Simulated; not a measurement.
Q: Coulomb parameter of the 4d shell of neutral niobium in the model configuration [Kr] 4d2 5s1 5p2, as a second difference U = [E(n + 0.5) + E(n - 0.5) - 2 E(n)] / (0.5)^2 with all orbitals relaxed. "Bare": the charge of the atom changes with n. "Screened": the 5p shell takes up the change at fixed total charge, which measures U(4d,4d) + U(5p,5p) - 2 U(4d,5p). Calculated with a radial shooting solver on a logarithmic mesh with Libxc functionals: scalar-relativistic Kohn-Sham, PBE, spin-unpolarised, spherical densities, point nucleus. Estimate both.

A: U(bare) = 8.396 eV, U(screened by 5p) = 2.217 eV, against the Slater integral F0(4d,4d) = 13.375 eV with frozen orbitals. The step up makes a negative ion, whose loosely bound charge lowers the bare value.

Cost: 5 timed runs behind this needed 0.09 s of wall time each, on one thread (processor not recorded).
